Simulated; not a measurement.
Values are calculated unless marked as measured or tabulated.
Charge is removed step by step from the 6d (averaged over the sub-levels emptied) level of neutral meitnerium, starting from [Rn] 5f14 6d7 7s2. Level of theory: Dirac Kohn-Sham, LDA (Slater exchange, Perdew-Wang correlation), spin-unpolarised, spherical densities, finite nucleus; open shells are shared between the two j in proportion to 2j + 1; Fermi nuclear charge, rms radius 6.02 fm (estimated from 0.836 A^(1/3) + 0.57 fm) (a radial shooting solver on a logarithmic mesh with Libxc functionals).

removed (e)  E - E(0) (eV)  eigenvalue (eV)  E minus straight line (eV)
0                    0.000           -6.237                       0.000
0.1                  0.667           -7.103                      -0.412
0.2                  1.421           -7.986                      -0.736
0.3                  2.265           -8.884                      -0.971
0.4                  3.199           -9.798                      -1.115
0.5                  4.225          -10.726                      -1.167
0.6                  5.344          -11.668                      -1.126
0.7                  6.559          -12.623                      -0.990
0.8                  7.869          -13.591                      -0.758
0.9                  9.277          -14.572                      -0.428
1                   10.784          -15.565                       0.000

Removing the whole electron costs 10.784 eV by Delta-SCF, against 6.237 eV from minus the eigenvalue at the starting occupation. Slater's transition state (half an electron removed) gives 10.726 eV. Integrating minus the eigenvalue over the occupation (Janak's theorem) gives 10.784 eV. The mean slope of the eigenvalue, de/dn, is 9.33 eV per electron.

Timing: 11 timed runs behind this needed 0.17 to 0.19 s of wall time each (median 0.18 s), on one thread (processor not recorded).
